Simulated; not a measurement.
Relaxation of C$_{2}$H$_{2}$SSi (6 atoms, charge 0, multiplicity 1), to a largest force component of 0.02 eV/Å in at most 50 steps.

These are results of RKS revPBE-D4/def2-SVP, not measurements.

```xyz
6
Properties=species:S:1:pos:R:3
C 0.133 0.148 -0.694
C 0.416 -1.093 -0.433
S 0.113 -0.551 1.239
Si -1.198 1.184 0.116
H 0.618 0.078 -1.668
H -0.335 2.307 0.532
```

Q: Where does it end, and by what steps?

A: The run converged. After 10 steps the energy has fallen by 2.083 eV; H5 moved furthest, 0.55 Å.

```
step  energy less start (eV)  largest force component (eV/Å)  accepted
   0                  0.0000                           5.093       yes
   1                 -1.2512                           2.674       yes
   2                 -1.8093                           1.856       yes
   3                 -1.9973                           1.404       yes
   4                 -2.0644                           0.627       yes
   5                 -2.0474                           0.280        no
   6                 -2.0825                           0.090       yes
   7                 -2.0831                           0.042       yes
   8                 -2.0833                           0.038       yes
   9                 -2.0834                           0.032       yes
  10                 -2.0835                           0.006       yes
```

```xyz
6
Properties=species:S:1:pos:R:3
C 0.029 -0.027 -0.763
C 0.135 -1.386 -0.448
S 0.290 -0.452 1.108
Si -1.247 1.122 0.249
H 0.820 0.480 -1.355
H -0.280 2.335 0.302
```

The run took 12 s on 1 thread of Intel(R) Xeon(R) 6975P-C (Granite Rapids) (shared host), peak memory 0.15 GiB.
